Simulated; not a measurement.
Results of a calculation; reference values are marked as such.
C II, configuration [He] 2s1 2p1 3s1 (not the ground configuration).

Code: a radial shooting solver on a logarithmic mesh with Libxc functionals. Model: non-relativistic Kohn-Sham, BLYP, spin-polarised, spherical densities, point nucleus; open shells are filled with parallel spins first.

Energy parts (Ry):
part                      energy
total                  -73.33538
kinetic                 73.21167
electron-nucleus      -164.14589
Hartree                 26.87355
exchange-correlation    -9.27471

Orbitals (lengths in bohr, moments of r in powers of bohr; <r^-3> diverges for s and p1/2):
1s up: occ. 1; eigenvalue (Ry) -22.07781
1s down: occ. 1; eigenvalue (Ry) -21.96799
2s up: occ. 1; eigenvalue (Ry) -2.51067
2p up: occ. 1; eigenvalue (Ry) -1.87486; <r^-3> 2.825
3s up: occ. 1; eigenvalue (Ry) -0.58381

The highest occupied level is 3s up at -7.943 eV. Summed over all electrons, <r^2> = 23.40 bohr^2, which gives a Langevin (diamagnetic) susceptibility term of -18.5 x 10^-6 cm^3/mol.

Cost: the calculation behind this took 0.06 s (wall time) on one thread of Arm Neoverse V2. The host was shared with other jobs, which can slow a run.
